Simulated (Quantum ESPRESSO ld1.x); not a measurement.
Question: These are the eigenvalues of the occupied orbitals of an atom or ion with whole-number occupations (Ry). Method: scalar-relativistic Kohn-Sham, PBE, spin-unpolarised, spherical densities, point nucleus; computed with ld1.x of Quantum ESPRESSO 7.5.

1s: -11345.5
2s: -2220.52
2p: -1752.10
3s: -580.569
3p: -453.969
3d: -364.437
4s: -157.855
4p: -116.797
4d: -82.6687
4f: -48.8297
5s: -37.5915
5p: -24.3329
5d: -12.4791
6s: -6.09404
6p: -3.04586
5f: -1.72724
7p: -0.56077

Which element is it, and in what charge state? The configuration may be excited.

Answer: Z = 103, lawrencium, charge +1: Lr+ in [Rn] 5f14 7p2. The list shows which subshells hold electrons but not how many an open one holds; the 1s level, -5672.7 hartree, gives Z - s = 106.5 by -(Z - s)^2/2, which with screening and relativity narrows Z to a few neighbours, and the depths of the outer levels then fix element, charge and occupations together.

The calculation behind this took 0.98 s (wall time) on one thread (processor not recorded).
